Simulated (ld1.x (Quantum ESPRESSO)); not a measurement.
**PBE RRKJ dataset for tungsten, scalar-relativistic all-electron reference.**

```
Element                 : W
Generator               : ld1.x (Quantum ESPRESSO) 7.5
Type                    : norm-conserving RRKJ (Kleinman–Bylander form)
Functional              : PBE
Relativity              : scalar-relativistic
Frozen core             : [Kr] 4d10 4f14
Valence charge          : 14
Reference configuration : 5s2 5p6 5d4 6s2 6p0
Partial waves           : 5s (bound): rc 1.05 bohr; 5p (bound): rc 1.40 bohr; 5d (bound): rc 2.70 bohr
Local potential         : all-electron potential smoothed inside 2.40 bohr (lloc = -2)
Core correction         : a·sin(br)/r model core inside 0.80 bohr
```

Occupied shells without a wave of their own: 6s. They enter only through the test configuration that unscreens the potential, and ld1.x also counts them in the model core charge.

Question: Does this generation succeed?

Answer: No. ld1.x (Quantum ESPRESSO) 7.5 stopped with "compute_chi: n is too large": the Bessel-function wave could not be built (negative determinant in compute_phi), and the routine for χ then failed on it.

The calculation behind this lasted 0.15 s of wall time on one thread (processor not recorded).
